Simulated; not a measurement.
Results of a calculation; reference values are marked as such.
Q: Bh XIII, 95 electrons, occupied as [Xe] 4f14 5d10 5f9 6s1 6p6 7p1 (not the ground configuration). Level of theory: Dirac Kohn-Sham, BLYP, spin-unpolarised, spherical densities, finite nucleus; open shells are shared between the two j in proportion to 2j + 1; Fermi nuclear charge, rms radius 5.97 fm (estimated from 0.836 A^(1/3) + 0.57 fm) (a radial shooting solver on a logarithmic mesh with Libxc functionals). Some entries of the table are withheld. Estimate them.

| orbital | occ. | eigenvalue (eV) | <1/r> (bohr^-1) |
|---|---|---|---|
| 1s1/2 | 2 | -169496.3 | 166.1 |
| 2s1/2 | 2 | -33875.33 | 43.79 |
| 2p1/2 | 2 | -32935.94 | (1) |
| 2p3/2 | 4 | -24544.44 | (2) |
| 3s1/2 | 2 | -9128.341 | 15.53 |
| 3p1/2 | 2 | -8676.526 | (3) |
| 3p3/2 | 4 | -6668.931 | (4) |
| 3d3/2 | 4 | -5960.056 | 10.92 |
| 3d5/2 | 6 | -5597.702 | 10.19 |
| 4s1/2 | 2 | -2703.160 | 6.642 |
| 4p1/2 | 2 | -2486.092 | 6.554 |
| 4p3/2 | 4 | -1924.102 | 5.018 |
| 4d3/2 | 4 | -1584.448 | 4.850 |
| 4d5/2 | 6 | -1489.355 | 4.589 |
| 4f5/2 | 6 | -1042.768 | 4.369 |
| 4f7/2 | 8 | -1015.302 | 4.272 |
| 5s1/2 | 2 | -836.7175 | 3.067 |
| 5p1/2 | 2 | -742.1357 | 2.964 |
| 5p3/2 | 4 | -584.5644 | 2.378 |
| 5d3/2 | 4 | -445.1730 | 2.184 |
| 5d5/2 | 6 | -421.5899 | 2.081 |
| 6s1/2 | 1 | -301.5690 | 1.438 |
| 6p1/2 | 2 | -266.0376 | 1.352 |
| 5f5/2 | 3.85714 | -257.3061 | 1.745 |
| 5f7/2 | 5.14286 | -252.2782 | 1.710 |
| 6p3/2 | 4 | -225.9646 | 1.129 |
| 7p1/2 | 0.333333 | -136.1071 | 0.7243 |
| 7p3/2 | 0.666667 | -121.9613 | 0.6382 |

A: 
(1) 2p1/2 <1/r> (bohr^-1): 44.12
(2) 2p3/2 <1/r> (bohr^-1): 27.22
(3) 3p1/2 <1/r> (bohr^-1): 15.52
(4) 3p3/2 <1/r> (bohr^-1): 11.02

Time and hardware: the run behind this took 0.17 s of wall time on one thread (processor not recorded).
